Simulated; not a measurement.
All-electron atom: Po27+ in [Kr] 4d10 4f11.

Calculated with a radial shooting solver on a logarithmic mesh with Libxc functionals: scalar-relativistic Kohn-Sham, BLYP, spin-polarised, spherical densities, finite nucleus; open shells are filled with parallel spins first (spin-orbit coupling, left out, can overturn this in heavy ions); Fermi nuclear charge, rms radius 5.5628 fm.

Energy parts (eV):
part                       energy
total                  -594728.91
kinetic                 677535.63
electron-nucleus      -1441671.29
Hartree                 179559.61
exchange-correlation    -10152.86

Orbitals (lengths in bohr, moments of r in powers of bohr; <r^-3> diverges for s and p1/2; r(max) is where P^2 peaks; r(90%) holds 90 % of the orbital's charge):
[
 {"orbital": "1s down", "occ.": "1", "eigenvalue (eV)": "-94033.18", "<r>": "0.01554", "<r^-3>": "-", "r(max)": "0.009481", "r(90%)": "0.0285"},
 {"orbital": "1s up", "occ.": "1", "eigenvalue (eV)": "-94033.17", "<r>": "0.01554", "<r^-3>": "-", "r(max)": "0.009481", "r(90%)": "0.0285"},
 {"orbital": "2s up", "occ.": "1", "eigenvalue (eV)": "-17631.70", "<r>": "0.06538", "<r^-3>": "-", "r(max)": "0.05525", "r(90%)": "0.102"},
 {"orbital": "2s down", "occ.": "1", "eigenvalue (eV)": "-17631.58", "<r>": "0.06538", "<r^-3>": "-", "r(max)": "0.05525", "r(90%)": "0.102"},
 {"orbital": "2p up", "occ.": "3", "eigenvalue (eV)": "-15165.88", "<r>": "0.05966", "<r^-3>": "32590", "r(max)": "0.04621", "r(90%)": "0.0974"},
 {"orbital": "2p down", "occ.": "3", "eigenvalue (eV)": "-15165.78", "<r>": "0.05965", "<r^-3>": "32600", "r(max)": "0.04621", "r(90%)": "0.0974"},
 {"orbital": "3s up", "occ.": "1", "eigenvalue (eV)": "-4876.957", "<r>": "0.1685", "<r^-3>": "-", "r(max)": "0.1558", "r(90%)": "0.247"},
 {"orbital": "3s down", "occ.": "1", "eigenvalue (eV)": "-4873.730", "<r>": "0.1684", "<r^-3>": "-", "r(max)": "0.1557", "r(90%)": "0.247"},
 {"orbital": "3p up", "occ.": "3", "eigenvalue (eV)": "-4174.031", "<r>": "0.1708", "<r^-3>": "7656", "r(max)": "0.1563", "r(90%)": "0.255"},
 {"orbital": "3p down", "occ.": "3", "eigenvalue (eV)": "-4170.710", "<r>": "0.1707", "<r^-3>": "7666", "r(max)": "0.1563", "r(90%)": "0.255"},
 {"orbital": "3d up", "occ.": "5", "eigenvalue (eV)": "-3479.047", "<r>": "0.1547", "<r^-3>": "915.6", "r(max)": "0.1274", "r(90%)": "0.240"},
 {"orbital": "3d down", "occ.": "5", "eigenvalue (eV)": "-3476.496", "<r>": "0.1546", "<r^-3>": "916.9", "r(max)": "0.1273", "r(90%)": "0.239"},
 {"orbital": "4s up", "occ.": "1", "eigenvalue (eV)": "-1707.568", "<r>": "0.3638", "<r^-3>": "-", "r(max)": "0.3466", "r(90%)": "0.519"},
 {"orbital": "4s down", "occ.": "1", "eigenvalue (eV)": "-1702.569", "<r>": "0.3640", "<r^-3>": "-", "r(max)": "0.3466", "r(90%)": "0.519"},
 {"orbital": "4p up", "occ.": "3", "eigenvalue (eV)": "-1471.641", "<r>": "0.3855", "<r^-3>": "2017", "r(max)": "0.3651", "r(90%)": "0.555"},
 {"orbital": "4p down", "occ.": "3", "eigenvalue (eV)": "-1466.905", "<r>": "0.3858", "<r^-3>": "2012", "r(max)": "0.3652", "r(90%)": "0.556"},
 {"orbital": "4d up", "occ.": "5", "eigenvalue (eV)": "-1207.260", "<r>": "0.3971", "<r^-3>": "221.3", "r(max)": "0.3674", "r(90%)": "0.585"},
 {"orbital": "4d down", "occ.": "5", "eigenvalue (eV)": "-1202.598", "<r>": "0.3975", "<r^-3>": "220.5", "r(max)": "0.3675", "r(90%)": "0.586"},
 {"orbital": "4f up", "occ.": "7", "eigenvalue (eV)": "-920.7830", "<r>": "0.3898", "<r^-3>": "49.44", "r(max)": "0.3202", "r(90%)": "0.598"},
 {"orbital": "4f down", "occ.": "4", "eigenvalue (eV)": "-915.6591", "<r>": "0.3906", "<r^-3>": "49.30", "r(max)": "0.3206", "r(90%)": "0.599"}
]

The highest occupied level is 4f down at -915.66 eV. For comparison, the ionisation energy in NIST's Atomic Spectra Database is 930 eV (theoretical). In exact Kohn-Sham theory the highest level is minus the ionisation energy; the functional's error, spin-orbit coupling or QED terms that a run lacks, the filling of open shells and the uncertainty of a tabulated value can all part the two. Spin moment in Bohr magnetons: 3. The density falls to 0.001 e/bohr^3 at r = 1.25 bohr. The spin density at the nucleus is -28.72 e/bohr^3 (1s 0.09, 2s -5.45, 3s -51.70, 4s 28.34).

Cost: the calculation behind this took 0.22 s on one thread (processor not recorded).
